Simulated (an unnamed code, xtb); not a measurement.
**Isomers of C2H5AlFLi in order of energy**

3 gas-phase structures of C2H5AlFLi, found in a search over its isomers (lower ones may exist). Each was relaxed with GFN2-xTB; where two conformers were screened, the lower at r2SCAN-D4/def2-SVP is listed:

A. a singlet given by its coordinates
B. `[Li][Al]([F])[CH2]C`, a singlet
C. a singlet given by its coordinates

A (Å):

```yaml
atoms:
  - { symbol: C, position_ang: [-1.8379, 0.9781, 0.3307] }
  - { symbol: C, position_ang: [-1.5071, 1.4884, -0.8652] }
  - { symbol: Al, position_ang: [-0.8682, -0.8033, 0.7811] }
  - { symbol: F, position_ang: [-1.8583, -1.7571, -0.3704] }
  - { symbol: Li, position_ang: [-2.7014, -0.5773, -1.2242] }
  - { symbol: H, position_ang: [-2.4584, 1.6343, 0.9504] }
  - { symbol: H, position_ang: [-1.7812, 2.4809, -1.2108] }
  - { symbol: H, position_ang: [-0.7761, 0.9641, -1.4839] }
  - { symbol: H, position_ang: [-1.0526, -1.4011, 2.2057] }
  - { symbol: H, position_ang: [0.5607, -0.8063, 0.1201] }
```

Close contacts (Å): C1–C2 1.34, C1–Al3 2.08, C1–Li5 2.36, C2–Li5 2.41, Al3–F4 1.79, Al3–Li5 2.73, F4–Li5 1.68, C1–H6 1.10, C2–H7 1.09, C2–H8 1.09, Al3–H9 1.56, Al3–H10 1.57.

C (Å):

```xyz
10

C    -2.5975   -0.2121   -0.4778
C    -1.4601   -0.5966    0.1046
Al    0.0980    0.2915   -0.7292
F     1.4868    0.7234    0.2327
Li    2.5701   -0.4216   -0.6214
H    -2.5745    0.5371   -1.2626
H     1.3618   -0.9469   -1.4916
H    -3.5815   -0.5888   -0.2247
H    -1.5442   -1.3545    0.8866
H    -0.1907    1.4618   -1.7033
```

Close contacts (Å): C1–C2 1.33, C2–Al3 1.98, Al3–F4 1.74, Al3–Li5 2.58, F4–Li5 1.79, C1–H6 1.09, C1–H8 1.08, C2–H9 1.09, Al3–H7 1.93, Al3–H10 1.55, Li5–H7 1.58.

Which do you expect lowest at r2SCAN-D4/def2-SVP, and how would the others follow?

Calculated order at r2SCAN-D4/def2-SVP: A (0.0), C (6.1), B (20.8) kcal/mol.

Energies above the lowest of each column, in kcal/mol; the last columns are at PBE0-D3(BJ)/pcseg-1 geometries and were run for some of them only (a dash: not run or not comparable):

```
structure  GFN2-xTB  HF/STO-3G  r2SCAN-D4/def2-SVP  PBE0-D3(BJ)/pcseg-1  CCSD(T)/def2-SVP + ΔMP2/def2-TZVPP
        A       0.5        2.5                 0.0                  0.0                                 0.0
        C       0.0       14.8                 6.1                  0.7                                 0.4
        B      22.3        0.0                20.8                    –                                   –
```

CCSD(T)/def2-SVP + ΔMP2/def2-TZVPP puts A lowest of those it was run on, with C within 1 kcal/mol; HF/STO-3G picks B. Some further structures that were screened fall inside this span and aren't listed. Flexible structures stand in one conformer each, not always the lowest. Frequencies (PBE0-D3(BJ)/pcseg-1) were run for A, C alone. ΔMP2 is the change of the MP2 energy from the smaller to the larger basis.

Programs: unnamed code, xtb 6.7.1.

Wall time of the runs with 10 atoms in the input: unnamed code (14 runs), 0.12 to 89 s each. They ran on 2 threads of Arm Neoverse V2. The times give a sense of scale. The hosts were shared, and the unnamed code was a development build.
